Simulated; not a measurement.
Reactions of BFH4SeSi, SMILES `FB([SiH3])[SeH]`.

Program: an electronic-structure code. Geometries: PBE0-D4/def2-TZVP. ΔE: electronic, gas phase. CBS: MP2 limit from def2 TZ/QZ plus the TZ coupled-cluster correction, frozen cores. This one scheme is used for every species, atoms too. Open shells (•) are unrestricted, without spin–orbit coupling. Spin–orbit coupling would lower the free atoms: a little for B, F, Si; clearly for Se. def2 core potentials past Kr. Bonds to Se, Sn are less sure, by a few kJ/mol each and by 10 to 20 or more in all where they break to atoms, as the def2 sets lack core-valence functions. Scalar relativity is left out up to krypton. Each species was taken in one conformer, which may not be the lowest. Close contacts that the SMILES don't draw, and that count in the energies: Se···B 2.25 Å in `B[SiH](F)[SeH]`.

Task: Order these by ΔE at CCSD(T)/CBS, lowest first. (Estimate.)
A. `FB([SiH3])[SeH]` + `[SiH3]CC1C[SiH2]1` → `FB([SiH3])C[SiH3]` + `[SeH]C1C[SiH2]1`
B. `FB([SiH3])[SeH]` + PH₃ → `P[SeH]` + `FB[SiH3]`
C. `FB([SiH3])[SeH]` + `COCF` → `COC(F)[SeH]` + `FB[SiH3]`
D. `FB([SiH3])[SeH]` + CH₃SH → `CSB(F)[SiH3]` + H₂Se
E. `FB([SiH3])[SeH]` + `N=C(O)[SiH3]` → `N=C([SiH3])[SeH]` + `OB(F)[SiH3]`
F. `FB([SiH3])[SeH]` → B• + F• + 4 H• + Se• + Si•
G. `FB([SiH3])[SeH]` + `[OH][Sn][F]` → `[F][Sn][O][SiH3]` + `FB[SeH]`
H. `FB([SiH3])[SeH]` → `B[SiH](F)[SeH]`

Result: G (-31.2 kcal/mol), E (-13.8 kcal/mol), D (-2.3 kcal/mol), H (+2.3 kcal/mol), A (+11.4 kcal/mol), B (+16.2 kcal/mol), C (+32.5 kcal/mol), F (+619.2 kcal/mol).

Largest T1 diagnostic: 0.018, for `[OH][Sn][F]`.

Wall-clock times of runs on species here (3 to 15 atoms): PBE0-D4/def2-TZVP relaxation (19 runs), 2.5 s to 1.8 min each; PBE0-D4/def2-TZVP vibrational analysis (12 runs), 4.5 s to 6 min each. They ran on 2 to 4 threads of various AMD EPYC, Arm Neoverse and Intel Xeon processors (where recorded). Some hosts were shared with other jobs. The program was a development build.
